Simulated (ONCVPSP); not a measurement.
# Scattering properties, ONCV potential for francium

francium, optimised norm-conserving Vanderbilt (ONCV), made with ONCVPSP 4.0.1 (PBE, fully relativistic). Core [Xe] 4f14 5d10, reference 6s2 6p6 7s1. Waves: 6s+7s: rc 2.80 bohr, ncon 4, nbas 7, qcut 5.2 1/bohr, 2 projectors; 6p: rc 2.95 bohr, ncon 3, nbas 6, qcut 5.3 1/bohr, 2 projectors, debl 1.7 Ha; d scattering state at 0.04 Ha: rc 2.90 bohr, ncon 4, nbas 7, qcut 3.9 1/bohr, 2 projectors, debl 3.8 Ha. Local part: polynomial inside 1.95 bohr (lpopt 5, dvloc0 4 Ha). Core correction: Teter function, fcfact 2.75, rcfact 1.3.

Open shells are filled in proportion to 2j + 1.

The phase is arctan(r·R′/R) of the radial function R(r), unwrapped; energies in Ha, scanned from -3 to 5 Ha. A pole is an energy at which the radial function vanishes at the test radius. The pseudo phase is shifted by a multiple of π to meet the all-electron one at the reference energy, and phase errors are pseudo minus all-electron; the curves can meet again beyond the range given. Levels narrower than the energy grid can be missing from the lists of poles. n/a: not evaluated, since a narrow level or a reset projector energy made the automatic matching unsafe.

```tsv
channel	radius (bohr)	reference energy (Ha)	poles, all-electron	poles, pseudo	unbroken range about the reference energy with phases within 0.05 rad	phase error 1 Ha above the reference energy (rad)
s	2.85	-0.08	-0.88, 2.43	-0.88, 2.37	below 3.4	-0.003
p3/2	3.00	-0.40	-0.07, 3.01	-0.07, 2.97	below 4.0	-0.000
p1/2	3.00	-0.57	-0.36, 2.56	-0.36, 2.50	below 3.3	-0.004
d5/2	2.95	0.04	1.03, 4.51	1.01, 4.47	n/a	n/a
d3/2	2.95	0.04	0.96, 4.38	0.94, 4.36	n/a	n/a
```

Phases in the d5/2 channel:

| E (Ha) | all-electron | pseudo |
| --- | --- | --- |
| -2.98 | 1.404 | -1.736 |
| -2.54 | 1.385 | -1.754 |
| -2.10 | 1.337 | -1.777 |
| -1.66 | -1.805 | -1.811 |
| -1.22 | -1.863 | -1.868 |
| -0.78 | -1.978 | -1.982 |
| -0.34 | -2.346 | -2.350 |
| 0.10 | -3.901 | -3.901 |
| 0.54 | -4.525 | -4.528 |
| 0.98 | -4.698 | -4.704 |
| 1.42 | -4.813 | -4.825 |
| 1.86 | -4.978 | -5.013 |
| 2.30 | -5.713 | -5.949 |
| 2.74 | -7.407 | -7.445 |
| 3.18 | -7.673 | -7.678 |
| 3.62 | -7.763 | -7.764 |
| 4.06 | -7.815 | -7.815 |
| 4.50 | -7.854 | -7.856 |
| 4.94 | -7.890 | -7.901 |

The ONCVPSP run behind this took 5.7 s of wall time on one thread (processor not recorded).
